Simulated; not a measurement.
## Energy profile

The step: CH₆BN ([BH2][NH][CH3]) + CH₄ → CH₅B ([BH2][CH3]) + CH₅N ([CH3][NH2]) (still joined by a long B–N bond); bonds formed: B1–C7, N2–H6; bonds broken: H6–C7; bonds weakened to dative contacts: B1–N2 (atoms numbered as in the saddle structure below).

```
14
angstrom
B -0.4663 0.8582 0.1094
N 0.5644 -0.0974 0.7956
C 0.1147 -1.3773 1.2936
H -0.2541 2.0175 0.3398
H -1.6019 0.4686 0.1622
H 0.5541 0.1430 -0.5456
C -0.0069 0.6579 -1.6622
H 1.2343 0.3603 1.3928
H -0.4476 -1.8931 0.5110
H 0.9602 -2.0132 1.5700
H -0.5510 -1.2803 2.1612
H -0.7910 1.3724 -1.9139
H -0.2414 -0.2826 -2.1669
H 0.9324 1.0660 -2.0469
```

Electronic energies by CCSD(T) at an estimated basis limit (MP2 extrapolated from triple and quadruple zeta, plus CCSD(T) − MP2 in triple zeta), on PBE0-D4/def2-TZVP structures; C$_{2}$H$_{10}$BN, closed shell; no counterpoise correction. Computed with an electronic-structure code (basis: def2-TZVPP and def2-QZVPP); correlated methods freeze the cores. Extrapolation: Hartree–Fock as exp(−7.88 √X), correlation as X^−2.97.

(1) Give the profile in kcal/mol, counted from the separated reactants. (To be estimated.)

No T1 diagnostic of these runs exceeds 0.013.

Answers

(1) The calculation gives:
| point | kcal/mol |
| --- | --- |
| separated: CH$_{6}$BN (linked as [BH2][NH][CH3]; B1, N2, C3, H4, H5, H8, H9, H10, H11; singlet) + CH$_{4}$ (H6, C7, H12, H13, H14; singlet) | 0.00 |
| start structure | -1.08 |
| saddle | 53.24 |
| end structure | 7.42 |
| separated: CH$_{5}$B (linked as [BH2][CH3]; B1, H4, H5, C7, H12, H13, H14; singlet) + CH$_{5}$N (linked as [CH3][NH2]; N2, C3, H6, H8, H9, H10, H11; singlet) | 38.25 |

For scale, one of the runs: CCSD(T)/def2-TZVPP, 264 basis functions, launched by `dft run in.yaml --threads 4 --pin off --events-out ev --progress --plain --max-ram 9574MiB`. Hardware: 4 CPU threads of an Arm Neoverse V1, shared host. Wall time 2.2 min; peak host memory 6.8 GiB.
